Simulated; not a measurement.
Reactions of CH$_{5}$InOS$_{2}$, SMILES `C[O][In]([SH])[SH]`.

Gas-phase electronic energies from the program, PBE0-D4/def2-TZVP geometries. CCSD(T)/CBS is the MP2 limit (def2-TZVPP, def2-QZVPP) plus CCSD(T) − MP2 in def2-TZVPP, frozen cores. This one scheme is used for every species. Functionals use def2-TZVPP. No spin–orbit coupling; open shells (•) take unrestricted orbitals. Elements past krypton have def2 core potentials. For In, Sn outer-core shells are correlated without core-valence functions, which leaves a few kJ/mol of doubt a bond. One conformer a species, not always the lowest.

```tsv
reaction	CCSD(T)/CBS(def2) (kcal/mol)
`C[O][In]([SH])[SH]` + NH₃ → `C[O][In]([NH2])[SH]` + H₂S	19.7
`C[O][In]([SH])[SH]` → `C[O][In][SH]`• + `[SH]`•	?
`C[O][In]([SH])[SH]` → `[SH][In][SH]`• + `C[O]`•	79.1
`C[O][In]([SH])[SH]` → `[SH][InH][SH]` + `C=O`	31.3
`C[O][In]([SH])[SH]` + `[Cl][SnH3]` → `[CH3][SnH2][Cl]` + `[OH][In]([SH])[SH]`	-24.0
```

(1) Fill in the missing values. (Best estimate.)

Largest T1 diagnostic: 0.021, for `C[O][In][SH]`•.

## Answers

(1) The program gave: `C[O][In]([SH])[SH]` → `C[O][In][SH]`• + `[SH]`•: +76.4 kcal/mol.

Wall-clock times of runs on species here (2 to 11 atoms): PBE0-D4/def2-TZVPP single point (13 runs), 0.25 to 8.5 s each; PBE0-D4/def2-TZVP vibrational analysis (12 runs), 2.9 s to 6.7 min each. They ran on 2 to 4 threads of various AMD EPYC and Arm Neoverse processors (where recorded). Some hosts were shared, so the times are rough. The program was a development build.
